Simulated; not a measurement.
Computed with an electronic-structure code on PBE0-D4/def2-TZVP structures; ΔE is electronic, products minus reactants. CBS: MP2 limit from def2 TZ/QZ plus the TZ coupled-cluster correction, frozen cores. Functionals use def2-TZVPP. For Ge outer-core shells are correlated without core-valence functions, which leaves a few kJ/mol of doubt a bond. Scalar relativity is left out up to krypton. One conformer a species, not always the lowest.

Consider the formal exchange of groups at a Ge–O bond: `C[O][GeH]([SH])[Cl]` + `OC(F)(F)F` → `[F][GeH]([SH])[Cl]` + `COC(O)(F)F`.

`C[O][GeH]([SH])[Cl]`:

Z-matrix (Å, degrees):
```
C
O 1 1.413
H 1 1.096 2 111.7
H 1 1.091 2 107.5 3 119.0
H 1 1.096 2 111.5 3 -122.1
Ge 2 1.758 1 120.3 3 56.3
Cl 6 2.154 2 108.0 1 63.4
S 6 2.211 2 112.1 1 -54.5
H 6 1.525 2 105.8 1 -177.9
H 8 1.343 6 92.8 2 97.9
```

`OC(F)(F)F`:

```xyz
6

O     0.664   -0.857    0.120
C    -0.034    0.253   -0.158
F    -1.278   -0.020   -0.575
F     0.594    0.914   -1.112
F    -0.157    1.056    0.908
H     0.211   -1.347    0.817
```

`[F][GeH]([SH])[Cl]`:

Z-matrix (Å, degrees):
```
Ge
S 1 2.189
Cl 1 2.132 2 111.4
F 1 1.729 2 109.6 3 114.7
H 1 1.526 2 112.0 3 -125.4
H 2 1.344 1 92.8 3 -46.4
```

`COC(O)(F)F`:

Z-matrix (Å, degrees):
```
C
O 1 1.423
H 1 1.087 2 105.8
H 1 1.091 2 110.9 3 -119.0
H 1 1.092 2 110.7 3 118.7
C 2 1.353 1 115.9 3 -177.4
F 6 1.362 2 110.3 1 -55.9
O 6 1.346 2 110.2 1 -178.7
F 6 1.345 2 112.1 1 60.7
H 8 0.963 6 107.9 2 29.5
```

```tsv
species	ωB97M-V energy (Eh)
`C[O][GeH]([SH])[Cl]`	-3051.68774
`OC(F)(F)F`	-413.56757
`[F][GeH]([SH])[Cl]`	-3036.43974
`COC(O)(F)F`	-428.83112
```

(1) Work out ΔE.

Largest T1 diagnostic among the species: 0.011.

Results:

(1) ΔE = (-3036.43974) + (-428.83112) − (-3051.68774) − (-413.56757) = -0.01555 Eh = -40.8 kJ/mol. CCSD(T)/CBS gives -39.4 kJ/mol.

The D4 term adds +4.6 kJ/mol with B3LYP and +2.7 kJ/mol with PBE0; it sums over pairs of atoms, weighted by their polarisabilities, and B3LYP, whose exchange is more repulsive, gets the larger term. In def2-TZVPP, CCSD(T) changes the Hartree–Fock value by +6.1 kJ/mol (the triples alone add +1.0 kJ/mol) and MP2 changes it by +7.3 kJ/mol.

B3LYP here is the variant with VWN-RPA as its local correlation; programs differ in this.

Wall-clock times of runs on species here (6 to 10 atoms): PBE0-D4/def2-TZVPP single point (4 runs), 1.6 to 6.5 s each on 2 to 4 threads; wB97M-V/def2-TZVPP single point (4 runs), 5.5 to 20 s each on 2 to 4 threads; PBE0-D4/def2-TZVP relaxation (4 runs), 16 to 79 s each on 2 to 4 threads, plus one NVIDIA H100 GPU for one of the runs; PBE0-D4/def2-TZVP vibrational analysis (3 runs), 60 s to 2.5 min each on 2 to 4 threads. They ran on AMD EPYC 7R13 or Arm Neoverse V2 (where recorded). Some hosts and some GPUs were shared, so the times are rough. The program was a development build.
